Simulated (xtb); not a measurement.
selenium atom (Se), triplet. Base run: xtb with GFN1-xTB.

Here is a job for xtb.
```
$ xtb mol.xyz --gfn 1 --chrg 0 --uhf 2 --json

# file mol.xyz
1

Se     0.00000000     0.00000000     0.00000000
```

The base run was repeated with changes; each row names its change, and settings that it needs were set with it.

| change | ΔE vs base (eV) | SCF cycles |
|---|---|---|
| base | 0.00 | 3 |
| charge = 0; multiplicity = 1 | -0.05 | 3 |
| charge = 0; multiplicity = 5 | 9.60 | 52 |
| charge = -1; multiplicity = 2 | -4.98 | 47 |
| charge = 2; multiplicity = 3 | 56.62 | 51 |
| charge = 1; multiplicity = 4 | 18.23 | 47 |
| charge = 1; multiplicity = 2 | 18.13 | 47 |

All states are at the same geometry, so the differences are vertical. In GFN-xTB differences between charges lack an empirical shift and aren't ionisation energies, and spin states lack spin polarisation.
